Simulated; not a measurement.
The plutonium ion Pu71+, 23 electrons, occupied as [Ar] 3d5. All-electron calculation, scalar-relativistic Kohn-Sham, PBEsol, spin-polarised, spherical densities, finite nucleus; open shells are filled with parallel spins first (spin-orbit coupling, left out, can overturn this in heavy ions); Fermi nuclear charge, rms radius 5.8948 fm. Program: a radial shooting solver on a logarithmic mesh with Libxc functionals.

Normalised radial functions P(r) = r R(r), r in bohr:

```
   r/bohr * 2p up, o 3s up (the largest magnitude, 4.25, reaches the edge; | marks zero, & curves that meet)
 0.001133                             *   o
 0.001257                             *    o
 0.001406                             *    o
  0.00156                             |*   o
 0.001745                             |*   o
 0.001936                             |*    o
 0.002165                             |*    o
 0.002403                             |*    o
 0.002666                             |*     o
 0.002982                             | *    o
 0.003309                             | *    o
 0.003701                             | *    o
 0.004107                             |  *   o
 0.004593                             |  *    o
 0.005097                             |  *    o
 0.005656                             |   *  o
 0.006326                             |    * o
 0.007019                             |     *o
 0.007851                             |     *o
 0.008711                             |     o*
 0.009744                             |    o   *
  0.01081                             |   o     *
    0.012                             |  o       *
  0.01342                             | o          *
  0.01489                             o             *
  0.01665                           o |               *
  0.01848                          o  |                 *
  0.02067                        o    |                   *
  0.02293                      o      |                     *
  0.02545                    o        |                      *
  0.02846                   o         |                        *
  0.03158                  o          |                         *
  0.03533                 o           |                          *
   0.0392                  o          |                          *
  0.04384                  o          |                          *
  0.04865                    o        |                         *
  0.05398                       o     |                        *
  0.06038                          o  |                      *
    0.067                             |o                   *
  0.07494                             |    o            *
  0.08315                             |        o     *
    0.093                             |           * o
   0.1032                             |        *       o
   0.1145                             |      *           o
   0.1281                             |    *              o
   0.1421                             |  *               o
    0.159                             | *              o
   0.1764                             |*             o
   0.1973                             |*          o
   0.2189                             *        o
   0.2429                             *     o
   0.2717                             *   o
   0.3015                             * o
   0.3372                             *o
   0.3741                             *o
   0.4185                             &
   0.4643                             &
```

2p up: eigenvalue -24388 eV, 0 radial nodes, <r> = 0.0517 bohr, 90 % of the charge inside 0.0845 bohr. 3s up: eigenvalue -10734.6 eV, 2 radial nodes at r = 0.0151, 0.0655 bohr, <r> = 0.138 bohr, 90 % of the charge inside 0.202 bohr.

Run time: the calculation behind this took 0.17 s on one thread (processor not recorded).
